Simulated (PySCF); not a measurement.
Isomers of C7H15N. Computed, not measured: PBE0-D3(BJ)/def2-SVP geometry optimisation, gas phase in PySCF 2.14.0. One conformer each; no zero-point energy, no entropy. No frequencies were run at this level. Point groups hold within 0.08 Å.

Question: Order them by energy at this level, lowest first, and give relative energies in kcal/mol.
A. `[CH3:1][NH:2][C@H:3]([CH3:4])[C:5]1([CH3:6])[CH2:7][CH2:8]1` with C1–N2–C3–C4 -66°, N2–C3–C5–C6 63°
B. `[CH3:1][CH2:2][CH:3]1[CH2:4][CH2:5][NH:6][CH2:7][CH2:8]1` with C1–C2–C3–C4 -63°, C2–C3–C4–C5 -177°, C3–C4–C5–N6 53°, C4–C5–N6–C7 -53°, C5–N6–C7–C8 53°

Answer: B (0.0), A (24.5).

As drawn, the higher has a three-membered ring and a quaternary carbon, which the lower lacks.

| SMILES | E (Eh) | E rel (kcal/mol) | dipole (D) | point group | A, B, C (MHz) |
| --- | --- | --- | --- | --- | --- |
| CCC1CCNCC1 | -329.91801 | 0.0 | 1.05 | C1 | 3989, 1300, 1059 |
| CN[C@H](C)C1(C)CC1 | -329.87890 | 24.5 | 0.70 | C1 | 3128, 1371, 1282 |

Of two timed runs behind this (PBE0-D3(BJ)/def2-SVP geometry optimisation; inputs of 23 atoms), the shorter took 97 s of wall time and the longer 3.8 min, on one thread of Arm Neoverse V2 (where recorded). Some hosts were shared with other jobs.
